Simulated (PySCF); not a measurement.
Al(H)(OMe)(OSiH3) (CH7AlO2Si), SMILES C[O][AlH][O][SiH3]. Heavy atoms are numbered as in [AlH:1]([O:3][CH3:4])[O:8][SiH3:9]. Hydrogens are named by the atom that carries them.

Geometry optimised at PBE0-D3(BJ)/def2-SVP. The structure was generated by enumeration; whether it is a known compound was not checked. One conformer was computed; it need not be the lowest.

Computed with PBE/def2-TZVP run with PySCF.

ESP charges are fitted to the potential on shells at 1.4 to 2.0 van der Waals radii. Atomic charges (e), one atom of each kind:

```tsv
atom	Löwdin	meta-Löwdin	IAO	Mulliken	ESP fit
Al1 (AlH)	0.05	0.96	1.08	0.36	0.87
H on Al1	-0.10	-0.13	-0.20	-0.06	-0.24
O3	0.10	-0.59	-0.63	-0.28	-0.48
C4 (CH3)	-0.38	-0.12	-0.20	-0.21	0.02
H on C4	0.11	0.11	0.14	0.11	0.05
O8	0.02	-0.81	-0.87	-0.24	-0.37
Si9 (SiH3)	0.12	0.70	0.83	0.21	0.23
H on Si9	-0.04	-0.11	-0.14	-0.04	-0.06
```
